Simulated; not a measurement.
Born–Oppenheimer molecular dynamics of C3H10BN (15 atoms, charge 0, multiplicity 1). It starts from a relaxed structure.

All numbers below come from RKS r2SCAN/6-31G.

| Quantity | Value |
| --- | --- |
| ensemble | NVE (velocity Verlet) |
| time step | 0.5 fs |
| steps asked | 35 |
| starting velocities drawn for | 700 K |
| seed | 548186 |

Frames 0.5 fs apart, positions in Å, forces in eV/Å.

Velocities at 5.0 fs (Å/ps):

```
C -2.64 6.53 2.39
B 2.76 -5.47 5.85
C 0.52 2.41 -3.95
C -4.40 2.73 -2.69
N 4.99 -5.01 -6.55
H -5.11 -4.85 21.19
H 2.42 9.89 -19.06
H -2.45 -26.89 18.32
H -15.97 -33.73 6.65
H -7.57 22.00 11.67
H 6.75 -2.92 -3.09
H 12.48 40.89 -0.16
H 6.33 -2.98 33.30
H -20.01 -11.90 34.87
H 1.84 -0.36 -24.87
```

```xyz
15
Properties=species:S:1:pos:R:3:forces:R:3 time_fs=5.0 energy_less_start_eV=0.502 T=403
C -1.938 0.198 0.745 1.84 0.29 0.31
B -0.345 0.221 1.045 -1.34 -0.23 -0.81
C 0.709 0.342 -0.193 -1.50 0.24 3.01
C 1.522 -0.963 -0.098 -0.77 -0.22 -0.57
N 0.108 0.429 -1.509 1.05 0.09 -0.66
H -2.303 1.243 0.715 -0.17 -0.23 0.15
H -2.057 -0.222 -0.262 -0.41 -0.22 0.12
H -2.397 -0.361 1.571 -0.52 0.12 -0.44
H -0.061 0.044 2.228 0.53 0.27 -0.66
H 1.282 1.219 0.210 0.56 0.00 -0.81
H 2.296 -0.957 -0.877 0.08 -0.32 -0.07
H 0.753 -1.770 -0.325 1.28 0.43 0.35
H 2.008 -1.073 0.882 -0.20 -0.18 -0.16
H 0.885 0.409 -2.190 -0.89 0.16 -0.17
H -0.607 1.129 -1.724 0.45 -0.20 0.40
15
Properties=species:S:1:pos:R:3:forces:R:3 time_fs=5.5 energy_less_start_eV=0.536 T=383
C -1.939 0.201 0.746 1.74 -0.19 0.40
B -0.344 0.218 1.048 -1.40 -0.22 -0.88
C 0.709 0.343 -0.194 -1.47 0.41 3.18
C 1.520 -0.962 -0.099 -0.06 0.10 -0.08
N 0.111 0.426 -1.513 0.24 0.27 -0.04
H -2.305 1.240 0.725 -0.23 -0.09 0.14
H -2.056 -0.217 -0.271 -0.39 -0.11 0.39
H -2.399 -0.374 1.580 -0.34 0.35 -0.78
H -0.068 0.027 2.230 0.57 0.28 -0.66
H 1.279 1.230 0.215 0.46 -0.17 -0.89
H 2.299 -0.958 -0.878 0.01 -0.31 0.05
H 0.761 -1.749 -0.325 0.91 -0.02 0.26
H 2.011 -1.075 0.898 -0.44 -0.11 -0.68
H 0.874 0.403 -2.173 -0.16 0.12 -0.87
H -0.605 1.128 -1.736 0.55 -0.33 0.47
15
Properties=species:S:1:pos:R:3:forces:R:3 time_fs=6.0 energy_less_start_eV=0.612 T=338
C -1.940 0.204 0.747 1.65 -0.62 0.45
B -0.343 0.215 1.050 -1.46 -0.20 -0.95
C 0.709 0.344 -0.196 -1.43 0.57 3.29
C 1.518 -0.961 -0.100 0.70 0.51 0.35
N 0.114 0.424 -1.516 -0.63 0.43 0.68
H -2.308 1.237 0.737 -0.29 0.05 0.13
H -2.057 -0.212 -0.280 -0.36 -0.01 0.62
H -2.401 -0.387 1.586 -0.19 0.55 -1.06
H -0.074 0.011 2.231 0.60 0.30 -0.64
H 1.277 1.240 0.218 0.37 -0.32 -0.96
H 2.303 -0.961 -0.880 -0.07 -0.28 0.16
H 0.771 -1.728 -0.324 0.45 -0.55 0.13
H 2.013 -1.077 0.913 -0.62 -0.05 -1.11
H 0.862 0.398 -2.158 0.68 0.06 -1.62
H -0.603 1.127 -1.747 0.60 -0.41 0.53
15
Properties=species:S:1:pos:R:3:forces:R:3 time_fs=6.5 energy_less_start_eV=0.715 T=278
C -1.940 0.207 0.749 1.56 -1.00 0.48
B -0.342 0.212 1.053 -1.51 -0.18 -1.04
C 0.709 0.345 -0.196 -1.37 0.69 3.33
C 1.515 -0.959 -0.102 1.45 0.98 0.72
N 0.116 0.421 -1.519 -1.41 0.53 1.37
H -2.312 1.234 0.748 -0.34 0.18 0.12
H -2.058 -0.208 -0.286 -0.34 0.08 0.81
H -2.404 -0.398 1.591 -0.07 0.70 -1.26
H -0.079 -0.004 2.231 0.63 0.31 -0.60
H 1.276 1.250 0.218 0.30 -0.46 -1.00
H 2.306 -0.964 -0.881 -0.14 -0.25 0.25
H 0.782 -1.708 -0.323 -0.09 -1.13 -0.02
H 2.014 -1.079 0.925 -0.76 -0.01 -1.43
H 0.852 0.393 -2.146 1.48 0.00 -2.31
H -0.598 1.125 -1.756 0.60 -0.44 0.57
15
Properties=species:S:1:pos:R:3:forces:R:3 time_fs=7.0 energy_less_start_eV=0.813 T=221
C -1.940 0.210 0.750 1.49 -1.28 0.48
B -0.342 0.209 1.055 -1.54 -0.14 -1.12
C 0.708 0.347 -0.196 -1.31 0.78 3.31
C 1.514 -0.957 -0.103 2.15 1.46 1.03
N 0.118 0.419 -1.522 -1.93 0.56 1.89
H -2.317 1.232 0.760 -0.37 0.28 0.11
H -2.059 -0.203 -0.291 -0.32 0.15 0.95
H -2.408 -0.407 1.592 0.02 0.81 -1.39
H -0.082 -0.018 2.228 0.65 0.31 -0.55
H 1.276 1.259 0.216 0.23 -0.57 -1.01
H 2.309 -0.968 -0.881 -0.19 -0.21 0.33
H 0.792 -1.692 -0.322 -0.64 -1.71 -0.17
H 2.012 -1.081 0.934 -0.83 0.03 -1.64
H 0.846 0.387 -2.141 2.06 -0.06 -2.79
H -0.593 1.122 -1.765 0.53 -0.40 0.58
15
Properties=species:S:1:pos:R:3:forces:R:3 time_fs=7.5 energy_less_start_eV=0.866 T=191
C -1.940 0.213 0.752 1.42 -1.46 0.47
B -0.342 0.206 1.057 -1.57 -0.10 -1.21
C 0.707 0.349 -0.195 -1.24 0.83 3.21
C 1.512 -0.956 -0.104 2.69 1.85 1.25
N 0.120 0.417 -1.525 -2.02 0.50 2.10
H -2.323 1.230 0.772 -0.37 0.34 0.09
H -2.062 -0.199 -0.294 -0.29 0.20 1.03
H -2.411 -0.415 1.590 0.08 0.87 -1.44
H -0.083 -0.032 2.225 0.67 0.31 -0.49
H 1.276 1.266 0.212 0.18 -0.65 -1.01
H 2.312 -0.972 -0.881 -0.23 -0.17 0.38
H 0.802 -1.679 -0.321 -1.11 -2.19 -0.31
H 2.009 -1.083 0.939 -0.86 0.06 -1.74
H 0.845 0.382 -2.142 2.26 -0.10 -2.90
H -0.586 1.117 -1.772 0.40 -0.30 0.56
15
Properties=species:S:1:pos:R:3:forces:R:3 time_fs=8.0 energy_less_start_eV=0.850 T=200
C -1.940 0.215 0.753 1.34 -1.52 0.45
B -0.342 0.203 1.059 -1.59 -0.05 -1.30
C 0.705 0.351 -0.193 -1.15 0.84 3.05
C 1.511 -0.953 -0.105 2.99 2.08 1.36
N 0.122 0.415 -1.527 -1.63 0.36 1.96
H -2.330 1.229 0.784 -0.35 0.35 0.08
H -2.066 -0.193 -0.295 -0.27 0.23 1.05
H -2.414 -0.420 1.584 0.11 0.88 -1.41
H -0.083 -0.045 2.221 0.69 0.30 -0.41
H 1.276 1.272 0.205 0.15 -0.70 -0.97
H 2.313 -0.977 -0.880 -0.25 -0.11 0.40
H 0.808 -1.671 -0.321 -1.42 -2.48 -0.40
H 2.003 -1.085 0.940 -0.83 0.08 -1.74
H 0.849 0.376 -2.149 2.00 -0.11 -2.62
H -0.578 1.113 -1.777 0.22 -0.13 0.51
15
Properties=species:S:1:pos:R:3:forces:R:3 time_fs=8.5 energy_less_start_eV=0.770 T=246
C -1.939 0.217 0.755 1.26 -1.48 0.42
B -0.343 0.200 1.060 -1.59 0.00 -1.38
C 0.704 0.353 -0.191 -1.06 0.81 2.83
C 1.511 -0.950 -0.105 2.98 2.06 1.34
N 0.123 0.413 -1.529 -0.88 0.14 1.52
H -2.337 1.229 0.796 -0.30 0.31 0.06
H -2.070 -0.187 -0.292 -0.25 0.25 1.00
H -2.417 -0.424 1.575 0.10 0.84 -1.32
H -0.081 -0.057 2.215 0.70 0.29 -0.32
H 1.277 1.276 0.196 0.13 -0.71 -0.91
H 2.315 -0.982 -0.878 -0.25 -0.06 0.38
H 0.812 -1.670 -0.322 -1.50 -2.52 -0.42
H 1.996 -1.087 0.936 -0.75 0.09 -1.64
H 0.858 0.370 -2.164 1.40 -0.09 -2.00
H -0.570 1.107 -1.781 0.01 0.08 0.44
15
Properties=species:S:1:pos:R:3:forces:R:3 time_fs=9.0 energy_less_start_eV=0.652 T=315
C -1.938 0.219 0.757 1.19 -1.32 0.39
B -0.344 0.197 1.061 -1.58 0.06 -1.46
C 0.702 0.355 -0.188 -0.97 0.74 2.56
C 1.511 -0.947 -0.105 2.65 1.79 1.19
N 0.124 0.411 -1.531 0.05 -0.13 0.93
H -2.345 1.230 0.809 -0.23 0.23 0.03
H -2.074 -0.181 -0.288 -0.23 0.24 0.89
H -2.419 -0.425 1.563 0.07 0.75 -1.15
H -0.078 -0.069 2.209 0.70 0.28 -0.24
H 1.278 1.279 0.185 0.13 -0.69 -0.83
H 2.316 -0.987 -0.875 -0.23 0.00 0.34
H 0.811 -1.674 -0.323 -1.33 -2.28 -0.38
H 1.987 -1.088 0.929 -0.63 0.08 -1.42
H 0.870 0.364 -2.183 0.62 -0.05 -1.22
H -0.561 1.102 -1.784 -0.21 0.31 0.36
15
Properties=species:S:1:pos:R:3:forces:R:3 time_fs=9.5 energy_less_start_eV=0.532 T=385
C -1.937 0.221 0.759 1.12 -1.07 0.36
B -0.346 0.194 1.062 -1.56 0.11 -1.53
C 0.700 0.357 -0.185 -0.87 0.63 2.24
C 1.512 -0.944 -0.105 2.05 1.32 0.91
N 0.126 0.409 -1.532 0.94 -0.40 0.33
H -2.354 1.231 0.821 -0.13 0.12 0.00
H -2.079 -0.174 -0.281 -0.21 0.23 0.72
H -2.422 -0.425 1.548 0.00 0.61 -0.92
H -0.073 -0.080 2.202 0.69 0.26 -0.15
H 1.280 1.280 0.171 0.14 -0.64 -0.73
H 2.316 -0.993 -0.871 -0.19 0.06 0.27
H 0.808 -1.684 -0.326 -0.96 -1.82 -0.27
H 1.976 -1.089 0.918 -0.45 0.06 -1.09
H 0.883 0.357 -2.204 -0.15 0.01 -0.41
H -0.553 1.098 -1.787 -0.41 0.52 0.27
15
Properties=species:S:1:pos:R:3:forces:R:3 time_fs=10.0 energy_less_start_eV=0.442 T=438
C -1.935 0.222 0.761 1.06 -0.74 0.32
B -0.348 0.192 1.062 -1.52 0.17 -1.57
C 0.698 0.360 -0.181 -0.78 0.49 1.89
C 1.513 -0.940 -0.105 1.27 0.75 0.51
N 0.127 0.407 -1.534 1.65 -0.62 -0.19
H -2.363 1.233 0.834 -0.02 -0.01 -0.03
H -2.085 -0.166 -0.273 -0.19 0.19 0.49
H -2.424 -0.423 1.531 -0.10 0.41 -0.63
H -0.066 -0.090 2.195 0.68 0.24 -0.07
H 1.282 1.279 0.156 0.17 -0.56 -0.61
H 2.316 -0.998 -0.867 -0.13 0.12 0.18
H 0.802 -1.698 -0.330 -0.49 -1.23 -0.14
H 1.964 -1.091 0.904 -0.23 0.02 -0.65
H 0.897 0.351 -2.227 -0.81 0.07 0.31
H -0.546 1.095 -1.789 -0.56 0.70 0.19
15
Properties=species:S:1:pos:R:3:forces:R:3 time_fs=10.5 energy_less_start_eV=0.397 T=465
C -1.934 0.223 0.763 1.01 -0.35 0.28
B -0.350 0.189 1.062 -1.46 0.23 -1.60
C 0.696 0.362 -0.177 -0.69 0.31 1.51
C 1.515 -0.936 -0.105 0.43 0.17 0.02
N 0.129 0.404 -1.535 2.12 -0.77 -0.61
H -2.372 1.234 0.847 0.10 -0.14 -0.06
H -2.091 -0.158 -0.263 -0.18 0.15 0.22
H -2.427 -0.420 1.513 -0.22 0.18 -0.29
H -0.058 -0.099 2.188 0.66 0.23 0.00
H 1.284 1.277 0.140 0.21 -0.44 -0.48
H 2.315 -1.002 -0.862 -0.06 0.17 0.07
H 0.795 -1.715 -0.334 -0.01 -0.61 0.01
H 1.952 -1.092 0.889 0.03 -0.04 -0.11
H 0.908 0.345 -2.249 -1.31 0.12 0.90
H -0.541 1.093 -1.790 -0.64 0.80 0.13
```

Of the whole run (18 fs, mean temperature of the second half 388 K): The conserved energy stayed within 0.64 meV per atom of its start (net change 0.42 meV per atom), so the integration is sound. A run of 0.018 ps of so small a system gives no equilibrium averages. Limits of this set-up: no polarisation functions.

Run time: 2.1 min on 2 threads of Arm Neoverse N1 (shared host), peak memory 0.12 GiB.
